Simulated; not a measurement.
The same path of CH7NOSi + H2O (14 atoms, charge 0, multiplicity 1) was run twice with different band settings. Lost on the way: Si1–O2, H7–O8. Made: Si1–O8, O2–H7.

These are results of RKS PBE-D4/6-31G, not measurements.

Relaxed end points:

```xyz
14
Properties=species:S:1:pos:R:3
Si -0.999 0.021 -0.374
O 0.738 0.310 -0.088
C 1.544 -0.734 0.544
H -1.730 -0.115 0.940
H -1.374 1.183 -1.248
N -1.302 -1.490 -1.230
H 0.566 1.838 0.743
O 0.013 2.585 1.125
H 2.583 -0.375 0.556
H 1.215 -0.926 1.583
H 1.488 -1.674 -0.034
H -1.602 -2.337 -0.755
H -1.148 -1.603 -2.228
H 0.010 3.317 0.466
```

```xyz
14
Properties=species:S:1:pos:R:3
Si -1.855 0.893 -0.312
O 1.284 0.205 -0.138
C 2.218 -0.546 0.686
H -3.170 0.821 0.428
H -2.021 1.535 -1.680
N -1.212 -0.767 -0.738
H 0.487 -0.372 -0.433
O -0.725 1.643 0.752
H 1.740 -0.964 1.594
H 2.687 -1.371 0.116
H 3.007 0.154 0.997
H -1.419 -1.548 -0.110
H -1.254 -1.048 -1.720
H 0.235 1.364 0.557
```

Common settings: movable images 5; climbing image yes; spring 5.0 eV/Å²; optimiser quadratic models (default); start path through a guess of the saddle point; iteration limit 60; end points relaxed.

| run | force threshold |
| --- | --- |
| 1 | 0.05 eV/Å |
| 2 | 0.2 eV/Å |

Task: What does each run give, and how far can it be trusted?

Result: Run 1: converged after 46 iterations, highest image 0.526 eV above the first end. The profile has 2 maxima (images 2, 4) with wells between them (image 3): this band takes more than one step, which may be the mechanism or a detour left from its start path. A vibrational analysis at the climbing image gives one clearly imaginary mode, 442i cm⁻¹, and a faint second one (31i cm⁻¹) that may be numerical noise or a soft torsion: probably a first-order saddle point.
Run 2: converged after 19 iterations, highest image 0.631 eV above the first end. The threshold of 0.2 eV/Å is loose, so the images may lie well off the minimum-energy path. The order of the stationary point at the top wasn't checked.
The orbitals stay closed-shell, which can raise the energy where a bond breaks towards radicals; this wasn't checked here. Limits of this set-up: no polarisation functions.

Wall time of the runs: PBE-D4/6-31G relaxation (2 runs, 14 atoms), 30 to 78 s each; PBE-D4/6-31G vibrational analysis, 3 min; PBE-D4/6-31G path search (2 runs, 14 atoms), 4.5 to 10 min each. They ran on one thread of Intel Xeon Platinum 8488C (Sapphire Rapids). Launch command: `dft run input.yaml --threads 1 --pin off --max-ram 2048MiB --backend cpu --events-out ev --progress --plain --runs-dir out`. The times give a sense of scale, and aren't a controlled comparison. The hosts were shared, and the program was a development build.
